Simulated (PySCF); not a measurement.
Compound: C₄H₁₁FOSi.
SMILES with atom numbers: `[CH3:1][CH2:2][CH2:3][C@@H:4]([F:5])[SiH2:6][OH:7]` (hydrogens: H8, H9, H10 on C1; H11, H12 on C2; H13, H14 on C3; H15 on C4; H16, H17 on Si6; H18 on O7)

Geometry (GFN2-xTB, Å), atoms numbered from 1 in this order:
```xyz
18
C4H11FOSi angstrom
C     -2.6564   -0.3090    0.8059
C     -1.6143    0.4030   -0.0470
C     -0.2350   -0.2419    0.0858
C      0.8218    0.4536   -0.7600
F      0.9823    1.7648   -0.2865
Si     2.5623   -0.3680   -0.6927
O      3.1502   -0.2367    0.8106
H     -2.7434   -1.3524    0.5089
H     -3.6295    0.1630    0.6921
H     -2.3800   -0.2737    1.8575
H     -1.5484    1.4512    0.2523
H     -1.9221    0.3758   -1.0955
H     -0.2839   -1.2868   -0.2271
H      0.0781   -0.2187    1.1321
H      0.4554    0.5732   -1.7849
H      3.4082    0.3269   -1.6613
H      2.4509   -1.8039   -0.8946
H      3.0950    0.5861    1.2928
```

The calculation used PySCF, TDDFT CAM-B3LYP/def2-SVPD, vertical, gas phase, core orbitals frozen in the response.

Transition dipole moments from the ground state, in atomic units and in the frame of the coordinates above (overall signs are arbitrary), for the states with f of 0.002 or more among the lowest 8:

```
state  E (eV)     μx      μy      μz
   S2   7.799  0.025  -0.066  -0.137
   S3   7.837  0.224  -0.058   0.216
   S4   8.255  0.250  -0.019   0.026
   S5   8.565  0.064  -0.134   0.055
   S6   8.581  0.148  -0.025  -0.225
   S7   8.693  0.496  -0.068  -0.262
   S8   8.761  0.596  -0.215  -0.205
```

(1) Work out the oscillator strengths.

(2) What angle do the transition dipoles of S3 and S8 make?

(3) How is the summed strength of these states shared among x, y and z?

(4) What peak molar absorption coefficient would the strongest computed level give as a lone Gaussian band 0.4 eV wide at half height?

Answers

(1) f = (2/3) ΔE |μ|² with ΔE in hartree (27.2114 eV).

```
state  |μ|² (au)  |μ| (D)      f
   S2      0.024     0.39  0.005
   S3      0.100     0.81  0.019
   S4      0.064     0.64  0.013
   S5      0.025     0.40  0.005
   S6      0.073     0.69  0.015
   S7      0.319     1.44  0.068
   S8      0.444     1.69  0.095
```

(2) |cos θ| = |μa·μb| / (|μa| |μb|) = 0.48, so θ ≈ 61° (taken between 0 and 90°, since the signs are arbitrary).

(3) (2/3) Σ ΔE μα² gives 0.156 for x, 0.016 for y and 0.048 for z, 0.220 in all.

(4) ε(max) = 2.175×10⁸ f / FWHM, with the width in cm⁻¹. S8: 2.175×10⁸ × 0.0952 / 3226 ≈ 6400 L mol⁻¹ cm⁻¹.

Hardware: one thread of an Arm Neoverse N1, shared host with 64 logical CPUs at a one-minute load of 61. Cost: 1.9 min of wall time, 1.0 GiB resident at most.

One conformer stands for the species.

Without π bonds the low states may be Rydberg-like; a valence basis with one diffuse set may place them up to an eV too high.
